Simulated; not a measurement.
Reaction (formal exchange of groups at a Te–Si bond): `[TeH][SiH]1BC1` + `BNC` → `BNC[TeH]` + `B1C[SiH2]1`

Gas-phase electronic energies from the program, PBE0-D4/def2-TZVP geometries. CBS: MP2 limit from def2 TZ/QZ plus the TZ coupled-cluster correction, frozen cores. DFT in def2-TZVPP. B3LYP here is the variant with VWN-RPA as its local correlation; programs differ in this. def2 core potentials past Kr. For Te outer-core shells are correlated without core-valence functions, which leaves a few kJ/mol of doubt a bond. One conformer a species, not always the lowest.

`[TeH][SiH]1BC1`:

```xyz
9

Te    1.579   -2.046    0.612
Si   -0.193   -0.684   -0.450
B    -1.507    0.370    0.448
C    -0.243    1.151    0.445
H     2.701   -1.671   -0.552
H    -0.162   -0.852   -1.927
H    -2.641    0.682    0.289
H    -0.198    2.203    0.163
H     0.664    0.847    0.972
```

`BNC`:

Cartesian coordinates in Å:
```
B -1.160 -0.027 0.798
N 0.177 0.127 0.478
C 0.783 -0.040 -0.822
H -1.932 -0.330 -0.067
H -1.506 0.148 1.931
H 0.829 0.382 1.203
H 0.010 -0.312 -1.541
H 1.261 0.883 -1.165
H 1.539 -0.831 -0.815
```

`BNC[TeH]`:

```xyz
10

B    -0.309    0.033    1.598
N    -0.096    0.640    0.368
C     0.712    0.128   -0.692
Te   -0.386   -0.374   -2.498
H     0.229   -1.012    1.824
H    -1.020    0.577    2.390
H    -0.568    1.503    0.144
H     1.455    0.851   -1.038
H     1.223   -0.773   -0.362
H    -1.239   -1.571   -1.733
```

`B1C[SiH2]1`:

Z-matrix (Å, degrees):
```
C
Si 1 2.033
B 1 1.486 2 63.3
H 1 1.088 2 139.0 3 -110.8
H 1 1.093 2 86.3 3 131.3
H 2 1.480 1 102.1 3 -130.0
H 2 1.487 1 125.0 3 104.0
H 3 1.187 1 132.1 2 -141.0
```

Question: Is it downhill or uphill in electronic energy at CCSD(T)/CBS, and by how much? (Best estimate.)

Answer: The calculation gave: Uphill: ΔE = +97.6 kJ/mol.

Question: What do these levels give: r2SCAN-D4, B3LYP-D4, ωB97M-V, B2PLYP, PBE, HF/def2-TZVPP, MP2/def2-TZVPP, CCSD(T)/def2-TZVPP, MP2/def2-QZVPP, SCS-MP2/def2-QZVPP, HF/CBS(def2), CCSD/CBS(def2)? (An estimate is asked.)

Answer: the program gave: r2SCAN-D4 99.9, B3LYP-D4 94.6, ωB97M-V 97.9, B2PLYP 95.8, PBE 99.1, HF/def2-TZVPP 99.9, MP2/def2-TZVPP 98.3, CCSD(T)/def2-TZVPP 94.2, MP2/def2-QZVPP 100.0, SCS-MP2/def2-QZVPP 96.3, HF/CBS(def2) 99.1, CCSD/CBS(def2) 98.0 kJ/mol.

Largest T1 diagnostic among the species: 0.014.

From PBE to PBE0 (25 % exact exchange), in def2-TZVPP and without D4, ΔE moves by +4.1 kJ/mol.

Wall-clock times of runs on species here (8 to 10 atoms): PBE0-D4/def2-TZVPP single point (4 runs), 0.85 to 2.6 s each; r2SCAN-D4/def2-TZVPP single point (4 runs), 1.5 to 4.5 s each; B97M-V/def2-TZVPP single point (3 runs), 2.5 to 7.5 s each; MP2/def2-QZVPP single point (4 runs), 4.6 to 19 s each; PBE0-D4/def2-TZVP relaxation (4 runs), 4.7 to 33 s each; PBE0-D4/def2-TZVP vibrational analysis (3 runs), 28 s to 1.7 min each. They ran on 2 to 4 threads of various Arm Neoverse and Intel Xeon processors. The hosts were shared with other jobs. The program was a development build.
